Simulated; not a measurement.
The seaborgium ion Sg2+, configuration [Rn] 5f14 6d3 7s0.5 6f0.5 (fractional occupations, a model configuration).

Method: Dirac Kohn-Sham, PBE, spin-unpolarised, spherical densities, finite nucleus; open shells fill j = l - 1/2 first; Fermi nuclear charge, rms radius 5.97 fm (estimated from 0.836 A^(1/3) + 0.57 fm); computed with a radial shooting solver on a logarithmic mesh with Libxc functionals.

Energy parts (hartree):
part                        energy
total                  -40744.4417
kinetic                 54955.8369
electron-nucleus      -109805.2930
Hartree                 14733.2674
exchange-correlation     -628.2530

Orbitals (lengths in bohr, moments of r in powers of bohr; r(max) is where P^2 peaks; r(90%) holds 90 % of the orbital's charge):
| orbital | occ. | eigenvalue (hartree) | <r^4> | r(90%) | r(max) | small-component weight |
|---|---|---|---|---|---|---|
| 1s1/2 | 2 | -6068.625 | 8.828e-08 | 0.0205 | 0.006081 | 1.79e-01 |
| 2s1/2 | 2 | -1201.366 | 0.00001101 | 0.0718 | 0.03845 | 4.35e-02 |
| 2p1/2 | 2 | -1167.159 | 5.923e-06 | 0.0611 | 0.02596 | 4.40e-02 |
| 2p3/2 | 4 | -874.2404 | 0.00001509 | 0.0775 | 0.03692 | 3.45e-02 |
| 3s1/2 | 2 | -317.0612 | 0.0003930 | 0.175 | 0.1098 | 1.52e-02 |
| 3p1/2 | 2 | -300.6921 | 0.0003217 | 0.167 | 0.1004 | 1.53e-02 |
| 3p3/2 | 4 | -230.7717 | 0.0006321 | 0.197 | 0.1218 | 1.25e-02 |
| 3d3/2 | 4 | -205.1114 | 0.0003853 | 0.175 | 0.09254 | 1.24e-02 |
| 3d5/2 | 6 | -192.3648 | 0.0004606 | 0.183 | 0.09793 | 1.17e-02 |
| 4s1/2 | 2 | -87.94554 | 0.007492 | 0.362 | 0.2432 | 5.83e-03 |
| 4p1/2 | 2 | -80.11203 | 0.007322 | 0.361 | 0.2377 | 5.74e-03 |
| 4p3/2 | 4 | -60.64382 | 0.01318 | 0.418 | 0.2774 | 4.66e-03 |
| 4d3/2 | 4 | -48.37925 | 0.01279 | 0.417 | 0.2636 | 4.44e-03 |
| 4d5/2 | 6 | -45.06067 | 0.01483 | 0.432 | 0.2741 | 4.20e-03 |
| 4f5/2 | 6 | -28.91452 | 0.01285 | 0.418 | 0.2262 | 3.85e-03 |
| 4f7/2 | 8 | -27.96230 | 0.01377 | 0.426 | 0.2307 | 3.76e-03 |
| 5s1/2 | 2 | -21.84105 | 0.1150 | 0.714 | 0.4890 | 2.12e-03 |
| 5p1/2 | 2 | -18.46688 | 0.1288 | 0.735 | 0.4958 | 2.01e-03 |
| 5p3/2 | 4 | -13.16209 | 0.2343 | 0.854 | 0.5726 | 1.58e-03 |
| 5d3/2 | 4 | -8.23750 | 0.3349 | 0.936 | 0.5984 | 1.35e-03 |
| 5d5/2 | 6 | -7.46658 | 0.3954 | 0.976 | 0.6214 | 1.26e-03 |
| 6s1/2 | 2 | -4.01749 | 2.446 | 1.53 | 1.001 | 5.54e-04 |
| 6p1/2 | 2 | -2.92348 | 3.582 | 1.69 | 1.067 | 4.64e-04 |
| 6p3/2 | 4 | -1.99715 | 7.869 | 2.06 | 1.276 | 3.14e-04 |
| 5f5/2 | 6 | -1.86678 | 1.362 | 1.32 | 0.6976 | 8.01e-04 |
| 5f7/2 | 8 | -1.73071 | 1.544 | 1.36 | 0.7121 | 7.64e-04 |
| 7s1/2 | 0.5 | -0.84238 | 88.50 | 3.78 | 2.376 | 9.33e-05 |
| 6d3/2 | 3 | -0.83014 | 33.34 | 2.97 | 1.628 | 1.57e-04 |
| 6d5/2 | 0 | -0.76524 | 42.14 | 3.15 | 1.723 | 1.38e-04 |
| 6f5/2 | 0.5 | -0.21011 | 2166 | 8.54 | 4.989 | 1.33e-05 |
| 6f7/2 | 0 | -0.20926 | 2218 | 8.59 | 5.037 | 1.33e-05 |

The highest occupied level is 6f5/2 at -5.717 eV. The configuration is held as typed, so some empty levels lie below it. The density falls to 0.001 e/bohr^3 at r = 4.11 bohr. The electron density at the nucleus is 2.052e+07 e/bohr^3. Summed over all electrons, <r^2> = 74.36 bohr^2, which gives a Langevin (diamagnetic) susceptibility term of -58.9 x 10^-6 cm^3/mol.

The run behind this took 0.22 s of wall time on one thread (processor not recorded).
